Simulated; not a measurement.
Minus the highest occupied eigenvalue as an estimate of the ionisation energy, Bi40+ to Bi59+. The LB94 potential has the -1/r tail that LDA and GGA lack but no energy functional. All-electron calculation, scalar-relativistic Kohn-Sham, LB94 model potential, spin-polarised, spherical densities, finite nucleus; open shells are filled with parallel spins first (spin-orbit coupling, left out, can overturn this in heavy ions); Fermi nuclear charge, rms radius 5.5211 fm. Program: a radial shooting solver on a logarithmic mesh with Libxc functionals.

[
 {"species": "Bi40+", "configuration": "[Kr] 4d7", "HOMO": "4d down", "-e(HOMO) (eV)": "1976.9", "<r> (bohr)": "0.366", "IE, NIST (eV)": "1967", "kind": "theory"},
 {"species": "Bi41+", "configuration": "[Kr] 4d6", "HOMO": "4d down", "-e(HOMO) (eV)": "2039.1", "<r> (bohr)": "0.363", "IE, NIST (eV)": "2029", "kind": "theory"},
 {"species": "Bi42+", "configuration": "[Kr] 4d5", "HOMO": "4d up", "-e(HOMO) (eV)": "2110.7", "<r> (bohr)": "0.361", "IE, NIST (eV)": "2090", "kind": "theory"},
 {"species": "Bi43+", "configuration": "[Kr] 4d4", "HOMO": "4d up", "-e(HOMO) (eV)": "2174.2", "<r> (bohr)": "0.359", "IE, NIST (eV)": "2190", "kind": "theory"},
 {"species": "Bi44+", "configuration": "[Kr] 4d3", "HOMO": "4d up", "-e(HOMO) (eV)": "2238.4", "<r> (bohr)": "0.356", "IE, NIST (eV)": "2253", "kind": "theory"},
 {"species": "Bi45+", "configuration": "[Kr] 4d2", "HOMO": "4d up", "-e(HOMO) (eV)": "2303.2", "<r> (bohr)": "0.354", "IE, NIST (eV)": "2321", "kind": "theory"},
 {"species": "Bi46+", "configuration": "[Kr] 4d1", "HOMO": "4d up", "-e(HOMO) (eV)": "2368.5", "<r> (bohr)": "0.351", "IE, NIST (eV)": "2385", "kind": "theory"},
 {"species": "Bi47+", "configuration": "[Kr]", "HOMO": "4p", "-e(HOMO) (eV)": "2693.6", "<r> (bohr)": "0.353", "IE, NIST (eV)": "2641", "kind": "theory"},
 {"species": "Bi48+", "configuration": "[Ar] 3d10 4s2 4p5", "HOMO": "4p down", "-e(HOMO) (eV)": "2759.5", "<r> (bohr)": "0.351", "IE, NIST (eV)": "2703", "kind": "theory"},
 {"species": "Bi49+", "configuration": "[Ar] 3d10 4s2 4p4", "HOMO": "4p down", "-e(HOMO) (eV)": "2825.9", "<r> (bohr)": "0.348", "IE, NIST (eV)": "2771", "kind": "theory"},
 {"species": "Bi50+", "configuration": "[Ar] 3d10 4s2 4p3", "HOMO": "4p up", "-e(HOMO) (eV)": "2898.5", "<r> (bohr)": "0.347", "IE, NIST (eV)": "2835", "kind": "theory"},
 {"species": "Bi51+", "configuration": "[Ar] 3d10 4s2 4p2", "HOMO": "4p up", "-e(HOMO) (eV)": "2965.7", "<r> (bohr)": "0.345", "IE, NIST (eV)": "3078", "kind": "theory"},
 {"species": "Bi52+", "configuration": "[Ar] 3d10 4s2 4p1", "HOMO": "4p up", "-e(HOMO) (eV)": "3033.5", "<r> (bohr)": "0.343", "IE, NIST (eV)": "3151", "kind": "theory"},
 {"species": "Bi53+", "configuration": "[Ar] 3d10 4s2", "HOMO": "4s", "-e(HOMO) (eV)": "3360.1", "<r> (bohr)": "0.331", "IE, NIST (eV)": "3329", "kind": "theory"},
 {"species": "Bi54+", "configuration": "[Ar] 3d10 4s1", "HOMO": "4s up", "-e(HOMO) (eV)": "3432.8", "<r> (bohr)": "0.330", "IE, NIST (eV)": "3402", "kind": "semi-emp."},
 {"species": "Bi55+", "configuration": "[Ar] 3d10", "HOMO": "3d", "-e(HOMO) (eV)": "5627.2", "<r> (bohr)": "0.152", "IE, NIST (eV)": "5599", "kind": "theory"},
 {"species": "Bi56+", "configuration": "[Ar] 3d9", "HOMO": "3d down", "-e(HOMO) (eV)": "5775.7", "<r> (bohr)": "0.151", "IE, NIST (eV)": "5740", "kind": "theory"},
 {"species": "Bi57+", "configuration": "[Ar] 3d8", "HOMO": "3d down", "-e(HOMO) (eV)": "5925.4", "<r> (bohr)": "0.150", "IE, NIST (eV)": "5892", "kind": "theory"},
 {"species": "Bi58+", "configuration": "[Ar] 3d7", "HOMO": "3d down", "-e(HOMO) (eV)": "6076.2", "<r> (bohr)": "0.149", "IE, NIST (eV)": "6054", "kind": "theory"},
 {"species": "Bi59+", "configuration": "[Ar] 3d6", "HOMO": "3d down", "-e(HOMO) (eV)": "6227.9", "<r> (bohr)": "0.148", "IE, NIST (eV)": "6208", "kind": "theory"}
]

Reference values: NIST Atomic Spectra Database (exp. = measured, semi-emp. = semi-empirical, theory = theoretical value adopted there). Open shells are spherical and high-spin; term and fine-structure splittings are not resolved. Spin-orbit splitting is averaged out at the scalar-relativistic level.

Run times: 20 timed runs behind this took 0.1 to 0.16 s of wall time each (median 0.13 s), on one thread (processor not recorded).
